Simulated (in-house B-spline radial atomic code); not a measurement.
## BP86 excitations of Ra

Method: BP86. Computed with an all-electron radial atomic-structure program (B-spline basis): linear response of the closed shell [Rn] 7s2 with the functional's adiabatic kernel; scalar-relativistic (spin-free one-electron X2C), finite nucleus, no spin-orbit coupling, no double excitations, S, P, D and F terms only; shells from n = 5 respond.

Spin-orbit coupling is strong here, so these LS terms don't match observed levels.

Command:
```bash
python run_td.py task.json out
```
Settings (radii: box in bohr, nucleus in fm):
```
Z                        88
electrons                88
configuration            [Rn] 7s2
hamiltonian              x2c
method                   b88,p86
box_radius               75
rms_radius               5.7211
intervals                76
```

Cost of the run: 2.4 s on 1 thread of Arm Neoverse N1, with other jobs on the host.

The lowest states, in the order of their Tamm-Dancoff energies; the method's threshold (minus the highest occupied level) is 3.404 eV. Labels give the largest channel, * marks a mixed state, and oscillator strengths are full-response dipole values. Measured ¹D terms are left out, since they can mix with doubly excited terms. Semilocal kernels can invert the small singlet-triplet splittings of Rydberg terms. Energies in eV:

```tsv
state	full response	Tamm-Dancoff	oscillator strength	measured (J-weighted term)
7s → 6d 3D	1.280	1.418	-	1.769
7s → 7p 3P	1.790	1.859	-	1.908
7s → 6d 1D	2.093	2.115	-	-
7s → 7p 1P	?	?	?	?
7s → 8s 3S	?	?	-	?
7s → 8s 1S	3.285	3.291	-	-
```

(1) Where does 7s → 7p 1P lie?

(2) Where does 7s → 8s 3S lie?

(3) How large is the singlet-triplet splitting of 7s → 6d (D terms) in Tamm-Dancoff?

(4) What polarisabilities and dispersion coefficient does the method give?

Answers

(1) At 2.664 eV in full response, 2.761 eV in Tamm-Dancoff, oscillator strength 1.96; measured 2.568 eV.

(2) At 3.220 eV in full response, 3.223 eV in Tamm-Dancoff; measured 3.317 eV.

(3) 0.698 eV, from the unrounded values.

(4) Dipole 231.8 bohr³, quadrupole 7759 bohr⁵, C6 4508 hartree·bohr⁶ for two such species. Recommended dipole value: 246 ± 4 bohr³ (Schwerdtfeger and Nagle, table of static dipole polarizabilities (2023 update)), which includes relativity and correlation.
